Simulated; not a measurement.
The gradient vanishes at this geometry of C4H7F (drawn as C/C=C(/C)F).

```xyz
12

C      1.9616     0.1364     0.0630
C      0.5760    -0.3516    -0.2482
C     -0.5466     0.2365     0.1693
C     -1.9683    -0.1630    -0.0811
F     -0.4420     1.3685     0.9386
H      2.1256     1.1585    -0.3117
H      2.1478     0.1646     1.1478
H      2.7198    -0.5135    -0.3911
H      0.4526    -1.2491    -0.8574
H     -2.6442     0.5462     0.4122
H     -2.1801    -1.1668     0.3137
H     -2.2024    -0.1665    -1.1551
```
Charge 0, spin multiplicity 1.

Is this stationary point a minimum or a saddle point for PBE-D3(BJ)/def2-TZVP, restricted as run? Give the evidence from the Hessian.

Saddle of order 2, 206i, 130i cm⁻¹. Vibrational wavenumbers (cm⁻¹): 206i, 130i, 211, 218, 394, 536, 572, 774, 803, 933, 1001, 1014, 1018, 1081, 1169, 1283, 1354, 1364, 1428, 1434, 1434, 1440, 1707, 2968, 2983, 3015, 3041, 3059, 3073, 3110. The lowest imaginary mode moves mainly H11, H12, H10. Stepping along it and relaxing lowers the energy by 3.35 kcal/mol: the bonds are kept (that point against this one: another conformation, F–C–C–H torsions 59/180° against 0/120/180°), and the point group is then Cs (minimum). The finite-difference Hessian keeps the D3 coordination weights fixed.
